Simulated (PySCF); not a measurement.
CH6FNOSi2, SMILES [SiH2]1N[Si@@H](OC1)F. Heavy atoms are numbered as in [F:1][Si@H:2]1[NH:3][SiH2:4][CH2:5][O:6]1. Hydrogens are named by the atom that carries them.

Geometry: PBE-D3(BJ)/def2-SVP. The structure was generated by enumeration; whether it is a known compound was not checked. The values are those of a single conformer.

Method: CAM-B3LYP/def2-TZVP in PySCF.

ESP charges are fitted to the potential on shells at 1.4 to 2.0 van der Waals radii. Atomic charges (e), one atom of each kind:

| atom | IAO | meta-Löwdin | Löwdin | ESP fit |
|---|---|---|---|---|
| F1 | -0.55 | -0.52 | … | -0.30 |
| Si2 (SiH) | 1.47 | 1.31 | 0.02 | 0.78 |
| N3 (NH) | -0.96 | -0.82 | -0.19 | -0.74 |
| Si4 (SiH2) | 0.91 | 0.74 | … | 0.49 |
| C5 (CH2) | -0.32 | -0.22 | … | -0.10 |
| O6 | -0.66 | -0.62 | 0.06 | -0.38 |
| H on Si2 | -0.16 | -0.13 | -0.04 | -0.10 |
| H on N3 | 0.28 | 0.25 | … | 0.37 |
| H on Si4 | -0.15 | -0.12 | … | -0.11 |
| H on C5 | 0.15 | 0.12 | 0.13 | 0.09 |

Q: Some entries are withheld; supply them. (Estimate from the structure and the level; the computed values follow.)

A: 
- F1, Löwdin: -0.02
- Si4 (SiH2), Löwdin: 0.25
- C5 (CH2), Löwdin: -0.42
- H on N3, Löwdin: 0.18
- H on Si4, Löwdin: -0.04

Computed Mayer and Wiberg (Löwdin basis) orders of the bonds:
```tsv
bond	Mayer	Wiberg
F1–Si2	1.09	1.67
Si2–N3	1.12	1.39
N3–Si4	1.07	1.36
Si4–C5	0.97	1.09
Si2–O6	1.16	1.51
C5–O6	0.93	1.45
```
